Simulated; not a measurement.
Problem. These are the eigenvalues of the occupied orbitals of an atom or ion with whole-number occupations (hartree). Method: scalar-relativistic Kohn-Sham, LDA (Slater exchange, Perdew-Wang correlation), spin-unpolarised, spherical densities, finite nucleus; Fermi nuclear charge, rms radius of each element as measured or else 0.836 A^(1/3) + 0.57 fm; computed with a radial shooting solver on a logarithmic mesh with Libxc functionals.

| orbital | eigenvalue |
|---|---|
| 1s | -5552.196 |
| 2s | -1119.151 |
| 2p | -900.8086 |
| 3s | -325.2817 |
| 3p | -265.9616 |
| 3d | -222.6550 |
| 4s | -118.6326 |
| 4p | -98.87827 |
| 4d | -82.17779 |
| 4f | -66.00135 |
| 5s | -55.90641 |
| 5p | -48.48754 |
| 6s | -32.51273 |

Which element is it, and in what charge state? The configuration may be excited.

Solution. Z = 102, nobelium, charge +35: No35+ in [Xe] 4f11 6s2. The list shows which subshells hold electrons but not how many an open one holds; the 1s level, -5552.2 hartree, gives Z - s = 105.4 by -(Z - s)^2/2, which with screening and relativity narrows Z to a few neighbours, and the depths of the outer levels then fix element, charge and occupations together.

The calculation behind this took 0.18 s of wall time on one thread (processor not recorded).
